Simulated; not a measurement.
Values are calculated unless marked as measured or tabulated.
Problem. Coulomb parameter of the 4f shell of the neodymium ion Nd3+ in the model configuration [Xe] 4f2 5d1, as a second difference U = [E(n + 0.5) + E(n - 0.5) - 2 E(n)] / (0.5)^2 with all orbitals relaxed. "Bare": the charge of the atom changes with n. "Screened": the 5d shell takes up the change at fixed total charge, which measures U(4f,4f) + U(5d,5d) - 2 U(4f,5d). Level of theory: Dirac Kohn-Sham, LDA (Slater exchange, Perdew-Wang correlation), spin-unpolarised, spherical densities, finite nucleus; open shells are shared between the two j in proportion to 2j + 1; Fermi nuclear charge, rms radius 4.9123 fm (a radial shooting solver on a logarithmic mesh with Libxc functionals). Estimate both.

Solution. U(bare) = 18.836 eV, U(screened by 5d) = 5.386 eV.

Run times: 5 timed runs behind this needed 0.2 to 0.21 s of wall time each (median 0.2 s), on one thread (processor not recorded).
